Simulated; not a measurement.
Reactions of C2H2FN (`N#CCF`).

Gas-phase electronic energies from the program, PBE0-D4/def2-TZVP geometries. CCSD(T)/CBS adds triple-zeta CCSD(T) − MP2 to the extrapolated MP2 energy (def2 sets, frozen cores). This one scheme is used for every species. Functionals use def2-TZVPP. One conformer a species, not always the lowest.

| reaction | PBE-D4 (kcal/mol) | MP2/CBS(def2) (kcal/mol) |
| --- | --- | --- |
| `N#CCF` + `CCO` → `CCOCC#N` + H–F | -5.0 | -8.6 |
| `N#CCF` + `CCO` → `CCOC#N` + `CF` | 6.7 | 9.5 |
| `N#CCF` + `CC(F)(F)CF` → `CC(F)(F)C(F)CF` + `C#N` | 1.4 | -0.8 |
| `N#CCF` + `N#CO` → `N#COCF` + `C#N` | 7.6 | 6.6 |
| `N#CCF` + `OC(O)O` → `N#COC(O)O` + `CF` | 9.9 | 14.6 |

Task: Give the CCSD(T)/CBS values in the same order. (Estimate.)

Result: The calculation gave: -7.1, 9.4, -1.2, 5.9, 14.5 kcal/mol.

Largest T1 diagnostic: 0.014, for `N#CO`.

Wall-clock times of runs on species here: PBE0-D4/def2-TZVP vibrational analysis (11 runs), 1.2 s to 4.8 min each. They ran on 2 to 4 threads of various AMD EPYC and Arm Neoverse processors (where recorded), plus one NVIDIA H100 GPU for one of the runs. Some shared hosts and GPUs; development build.
